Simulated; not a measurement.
Wavefunction ladder for `[SiH3]C1=CN1[SiH3]`

Cartesian coordinates in Å:
```
Si 0.878 1.542 1.294
C 0.859 0.028 0.280
C 1.185 -0.999 -0.415
N -0.148 -1.205 0.033
Si -1.528 -0.954 -1.010
H 0.606 1.195 2.712
H 2.214 2.173 1.158
H -0.179 2.468 0.815
H 1.914 -1.557 -0.982
H -2.687 -0.598 -0.154
H -1.301 0.136 -2.007
H -1.815 -2.227 -1.725
```

Charge 0, multiplicity 1. Geometry: relaxed with PBE0-D4/def2-TZVP. Frozen core, restricted reference. CBS rows extrapolate triple and quadruple zeta; past MP2 they add the triple-zeta difference.

```csv
basis,HF (Eh),MP2 corr.
def2-TZVPP,-712.07260,-0.76999
def2-QZVPP,-712.09714,-0.82242
```

Estimate the CCSD correlation energy and the (T) correction in each basis where they were run (hartree).


```json
{"basis": "def2-TZVPP", "CCSD corr.": "-0.81770", "(T)": "-0.03856"}
{"basis": "CBS(def2)", "CCSD corr.": "-0.90898", "(T)": "as TZ"}
```

Wall times of runs on this molecule (12 atoms): PBE0-D4/def2-TZVPP single point, 3.4 s; MP2/def2-QZVPP single point, 28 s; PBE0-D4/def2-TZVP relaxation, 45 s. They ran on 4 threads of Arm Neoverse V2. The hosts were shared, so the times are rough. The program was a development build.
